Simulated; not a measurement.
The numbers below are computed, except where a source is named.
Species: Es XCV. Configuration: [He] 2s2 6f1 (not the ground configuration).

Level of theory: Dirac Kohn-Sham, PBE, spin-unpolarised, spherical densities, point nucleus; open shells are shared between the two j in proportion to 2j + 1 (a radial shooting solver on a logarithmic mesh with Libxc functionals).

Energy parts (hartree):
| part | energy |
|---|---|
| total | -14533.3510 |
| kinetic | 21238.1940 |
| electron-nucleus | -35982.1265 |
| Hartree | 321.0676 |
| exchange-correlation | -110.4861 |

Orbitals (lengths in bohr, moments of r in powers of bohr):
orbital	occ.	eigenvalue (hartree)	<1/r>	<r^4>
1s1/2	2	-5629.201	142.4	1.277e-07
2s1/2	2	-1428.486	38.01	0.00001453
6f5/2	0.428571	-127.0227	2.736	0.1036
6f7/2	0.571429	-126.1299	2.699	0.1068

The highest occupied level is 6f7/2 at -3432.2 eV. The density falls to 0.001 e/bohr^3 at r = 1.00 bohr.

The calculation behind this took 0.03 s of wall time on one thread (processor not recorded).
